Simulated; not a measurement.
The gradient vanishes at this geometry of Ti(OH)4.

```xyz
9

Ti    -0.0797     0.0000    -0.0839
O     -0.1295     0.0001     1.7261
H     -0.8107    -0.0001     2.4017
O      1.6669     0.0000    -0.5545
H      2.4649     0.0000    -0.0187
O     -0.9428     1.4547    -0.7411
H     -0.6132     2.3210    -0.9943
O     -0.9429    -1.4547    -0.7410
H     -0.6132    -2.3210    -0.9943
```
Charge 0, spin multiplicity 1.

Problem. Is this stationary point a minimum or a saddle point for B3LYP (VWN5)/def2-TZVP, restricted? Give the evidence from the Hessian.

Solution. First-order saddle, 130i cm⁻¹. Modes (cm⁻¹): 130i, 131, 154, 178, 198, 221, 225, 249, 289, 390, 432, 440, 466, 702, 760, 772, 773, 3864, 3865, 3870, 3887. The lowest imaginary mode moves mainly H3. Stepping along it and relaxing lowers the energy by 0.71 kJ/mol: the bonds are kept, in a shape that is tetrahedral (that point against this one: another conformation, H–O–Ti–O torsions 5/6/8/56/62/111° against 0/25/59/94°), and the point group is then C1 (minimum). Another start of this set ends 1.53 kJ/mol lower than the final point (tetrahedral; that end against this one: another conformation, H–O–Ti–O torsions 12/107° against 5/6/8/56/62/111°; S4).
